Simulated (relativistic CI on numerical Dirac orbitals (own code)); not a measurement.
## Inner-shell lines of Og CII

Computed by Dirac-Coulomb-Breit CI, separate exchange-only KLI orbitals for each configuration, model QED (radiative potential, 1s self-energy scaled to tabulated hydrogen-like ionisation energies up to Z = 110 and extrapolated), valence Slater integrals scaled by 0.9 (own radial code, finite nucleus).

CI space (outside the closed core 1s2 2s2): 2p6 3s2 3p5, 2p5 3s2 3p5 3d, 2p5 3s2 3p5 4s, 2p5 3s2 3p5 4d, 2p5 3s 3p6 4d, 2p5 3s 3p6 4s, 2p6 3s 3p6. Levels of other configurations are missing.

The table holds the strongest lines. The upper levels have an inner-shell vacancy. Auger decay, open to those above the ionisation limit, is not computed, and radiative decays to configurations outside the model are missing too. Absolute energies can be off by a few tenths of a per cent, and at this charge the scaling can make term splittings too narrow, so close lines can change order. LS names give the leading component, which can be well under half, for lower levels too. Brackets number the levels in order of energy.

```csv
E (eV),Upper,Lower,A (s⁻¹),gA (s⁻¹)
24690.6,2p5 3s2 3p5 3d 2D_5/2 [24],2p6 3s2 3p5 2P°_3/2 [1],1.08e+16,6.47e+16
24716.7,2p5 3s2 3p5 3d 2P_3/2 [26],2p6 3s2 3p5 2P°_3/2 [1],1.51e+16,6.03e+16
24734.2,2p5 3s2 3p5 3d 2S_1/2 [27],2p6 3s2 3p5 2P°_3/2 [1],1.35e+16,2.71e+16
24737.7,2p5 3s2 3p5 3d 2P_1/2 [44],2p6 3s2 3p5 2P°_1/2 [2],1.80e+16,3.59e+16
24746.7,2p5 3s2 3p5 3d 2D_3/2 [45],2p6 3s2 3p5 2P°_1/2 [2],1.77e+16,7.10e+16
24752.6,2p5 3s2 3p5 3d 2D_5/2 [30],2p6 3s2 3p5 2P°_3/2 [1],4.86e+15,2.91e+16
32053.6,2p5 3s2 3p5 4d 2D_5/2 [70],2p6 3s2 3p5 2P°_3/2 [1],2.06e+15,1.24e+16
32110.9,2p5 3s2 3p5 4d 2D_5/2 [77],2p6 3s2 3p5 2P°_3/2 [1],3.03e+15,1.82e+16
32111.8,2p5 3s2 3p5 4d 2P_3/2 [78],2p6 3s2 3p5 2P°_3/2 [1],3.20e+15,1.28e+16
32122.1,2p5 3s 3p6 4d 2P°_3/2 [117],2p6 3s 3p6 2S_1/2 [3],5.23e+15,2.09e+16
32141.8,2p5 3s2 3p5 4d 2D_3/2 [102],2p6 3s2 3p5 2P°_1/2 [2],5.92e+15,2.37e+16
38775.3,2p5 3s2 3p5 3d 4P_1/2 [122],2p6 3s2 3p5 2P°_3/2 [1],1.09e+16,2.18e+16
38781.0,2p5 3s2 3p5 3d 2D_5/2 [123],2p6 3s2 3p5 2P°_3/2 [1],1.28e+16,7.66e+16
38787.0,2p5 3s2 3p5 3d 2P_3/2 [124],2p6 3s2 3p5 2P°_3/2 [1],1.21e+16,4.85e+16
38793.1,2p5 3s2 3p5 3d 2D_3/2 [134],2p6 3s2 3p5 2P°_1/2 [2],1.03e+16,4.12e+16
38830.7,2p5 3s2 3p5 3d 2P_1/2 [135],2p6 3s2 3p5 2P°_1/2 [2],1.29e+16,2.59e+16
46596.4,2p5 3s2 3p5 4d 2D_5/2 [150],2p6 3s2 3p5 2P°_3/2 [1],5.12e+15,3.07e+16
46601.7,2p5 3s2 3p5 4d 2P_3/2 [151],2p6 3s2 3p5 2P°_3/2 [1],4.43e+15,1.77e+16
46608.8,2p5 3s2 3p5 4d 2D_3/2 [167],2p6 3s2 3p5 2P°_1/2 [2],3.20e+15,1.28e+16
46632.5,2p5 3s 3p6 4d 2P°_3/2 [177],2p6 3s 3p6 2S_1/2 [3],4.95e+15,1.98e+16
```

Cost: the run behind this took 0.85 s of wall time on one thread (processor not recorded).
